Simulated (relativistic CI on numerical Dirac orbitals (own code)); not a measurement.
## What each ingredient does to the levels of Ac37+

Base calculation: Dirac-Coulomb-Breit CI, orbitals from a KLI potential per configuration, model QED (radiative potential, 1s self-energy scaled to tabulated hydrogen-like ionisation energies), unscaled Slater integrals.

Configurations in the expansion (outside the closed core [Ar] 3d10 4p6 4d10): 4s²4f⁶, 4s²4f⁵5s, 4s²4f⁵5p, 4s4f⁷, 4s²4f⁵6s. Levels of other configurations are missing.

Variants: (1) one mean potential for all configurations. Shifts of the energy above 4s²4f⁶ ⁵D0, in cm⁻¹, for the lowest level and the first level of each name with at least 55 % of one term (blank where a level changes its place among those of its configuration and J or its character, or is not in the variant):

```csv
Level,Base,Δ(1)
4s²4f⁶ ⁵D0,0.0,0.0
4s²4f⁶ ⁷F0,134531.2,-1070.6
4s²4f⁶ ³O11,291920.9,-1166.2
4s²4f⁶ ³O12,296592.2,-1167.4
```

At this charge energies of transitions that change n are usually good to better than 1 %, and those within a shell (Δn = 0) to a few per cent. Terms inside the open d or f shell come out 10 to 20 % too wide with unscaled integrals.

Ionisation energy from the two ground configurations alone: base 1604.59 eV. The NIST ASD value (theoretical) is 1610 eV.

LS names give the leading component of a level, which can be under half, so a name can repeat, a term be missing and a line seem to break the LS rules.

Time and hardware: of two timed runs behind this, the shorter needed 1 s of wall time and the longer 1.2 s, on one thread (processor not recorded).
